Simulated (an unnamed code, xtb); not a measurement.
CH2AlCl2F: which of two isomers lies lower

Structure X: `F[CH2][Al]([Cl])[Cl]`, a singlet. Structure Y: `[F][Al]([Cl])[CH2]Cl`, a singlet. Both are isolated molecules in the gas phase, relaxed with B3LYP/6-31G*; the shapes shown needn't be the lowest conformers.

X (Å):

```xyz
7

C    -0.6475    2.5859   -0.1274
Al    0.4321    1.2868   -1.1623
Cl    2.3797    1.6954   -1.8308
Cl   -0.4146   -0.5920   -1.6112
F     0.0563    3.7770    0.0712
H    -1.5893    2.8152   -0.6465
H    -0.9248    2.1728    0.8532
```

Y (Å):

```yaml
atoms:
  - { symbol: C, position_ang: [0.9096, 0.5809, 2.1750] }
  - { symbol: Al, position_ang: [-0.1628, -0.9777, 2.7111] }
  - { symbol: Cl, position_ang: [-2.2195, -0.9427, 3.1061] }
  - { symbol: Cl, position_ang: [-0.0625, 2.1108, 2.0781] }
  - { symbol: F, position_ang: [0.6313, -2.4212, 2.8562] }
  - { symbol: H, position_ang: [1.3681, 0.4238, 1.1938] }
  - { symbol: H, position_ang: [1.7257, 0.7578, 2.8823] }
```

Runs give these differences E(Y) − E(X): GFN2-xTB −11.6 kcal/mol; HF/STO-3G +20.9 kcal/mol (at GFN2-xTB geometries); r2SCAN-D4/def2-SVP −11.8 kcal/mol (at GFN2-xTB geometries).

Problem. Estimate E(Y) − E(X) at the level CCSD(T)/def2-SVP + ΔMP2/def2-TZVPP.

Solution. Calculated at CCSD(T)/def2-SVP + ΔMP2/def2-TZVPP: E(Y) − E(X) = −15.1 kcal/mol, so structure Y lies lower.

How the difference moves with the method:

| level | geometry | E(Y) − E(X) (kcal/mol) | departure from the last row (kcal/mol) | job, with rough time for the two |
| --- | --- | --- | --- | --- |
| GFN2-xTB | GFN2-xTB | −11.6 | +3.5 | optimisation |
| HF/STO-3G | GFN2-xTB | +20.9 | +36.0 | single point, 2 s |
| r2SCAN-D4/def2-SVP | GFN2-xTB | −11.8 | +3.3 | single point, 12 s |
| B3LYP/6-31G* | B3LYP/6-31G* | −14.5 | +0.6 | optimisation, 2 min |
| HF/def2-SVP | B3LYP/6-31G* | −8.8 | +6.3 | part of the CCSD(T) run |
| MP2/def2-SVP | B3LYP/6-31G* | −14.0 | +1.1 | part of the CCSD(T) run |
| CCSD(T)/def2-SVP | B3LYP/6-31G* | −12.4 | +2.7 | single point |
| CCSD(T)/def2-SVP + ΔMP2/def2-TZVPP | B3LYP/6-31G* | −15.1 |  | single point, 55 s |

As drawn, Y has 1 Al–F, 1 C–Cl in place of 1 C–F, 1 Al–Cl.

HF/STO-3G puts the two in the other order. The largest departure from CCSD(T)/def2-SVP + ΔMP2/def2-TZVPP is that of HF/STO-3G, 36.0 kcal/mol. A small imaginary or near-zero mode remains, so no thermal terms are given. The last row adds to CCSD(T) the change of the MP2 difference between the two basis sets, here −2.7 kcal/mol.

The correlated steps freeze 17 core orbitals. Codes used: unnamed code, xtb 6.7.1; the last row on 1 thread of AMD EPYC (Zen 3) on a shared host.
